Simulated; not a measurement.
Four-centre ligand exchange

Start structure (Si2PH9O, closed shell), relaxed at PBE0-D4/def2-TZVP:

```
13
angstrom
Si -0.3554 -0.0815 0.0886
H 0.5379 -0.8821 -0.7879
O -0.6382 -0.9181 1.4732
Si 0.0198 -1.6226 2.7885
H -1.6672 0.1411 -0.5619
H 0.2909 1.2125 0.4273
H 1.4947 2.0130 -3.1544
P 0.1827 1.6334 -2.7724
H 0.7563 -0.6186 3.6026
H -1.0719 -2.2106 3.6029
H 0.9663 -2.6967 2.3841
H -0.3699 2.9123 -3.0384
H -0.1459 1.1176 -4.0519
```

The step: Si₂H₆O ([SiH3][O][SiH3]) + PH₃ → Si₂PH₇O ([SiH3][O][SiH2][PH2]) + H₂; bonds formed: Si1–P8, H2–H7; bonds broken: Si1–H2, H7–P8. Computed with an electronic-structure code (basis: def2-TZVPP and def2-QZVPP); correlated methods freeze the cores. Extrapolation: Hartree–Fock as exp(−7.88 √X), correlation as X^−2.97. Energies below are by CCSD(T) at an estimated basis limit (MP2 extrapolated from triple and quadruple zeta, plus CCSD(T) − MP2 in triple zeta).

**Question.** What are the electronic barrier and the energy of the step, from the start structure to the end structure? (Judge from chemistry; the value comes from the calculation.)

**Answer.** The calculation gives: Barrier 2.584 eV; step energy 0.004 eV (uphill); reverse barrier, their difference, 2.580 eV. Barrier and step energy count from the start structure, the reverse barrier from the end structure.

The saddle point: One imaginary mode of 1430i cm⁻¹.
```
  pair  start (Å)  saddle (Å)  end (Å)
Si1–P8       3.38        2.32     2.25
 H2–H7       3.86        1.23     0.75
Si1–H2       1.49        1.87     3.49
 H7–P8       1.42        1.53     4.00
```

Zero-point energy (harmonic, PBE0-D4): ZPE is 2.174 eV at the start and 2.142 eV at the saddle, so the barrier goes from 2.584 to 2.552 eV.

No T1 diagnostic of these runs exceeds 0.015.

Labels in which every atom is bracketed show which atoms are joined, not bond orders.

For scale, one of the runs: CCSD(T)/def2-TZVPP, 283 basis functions, launched by `dft run in.yaml --threads 8 --pin off --events-out ev --progress --plain --max-ram 19148MiB`. The run took 86 s on 8 CPU threads of an Arm Neoverse V2 (shared host), with 7.6 GiB of host memory at its peak.
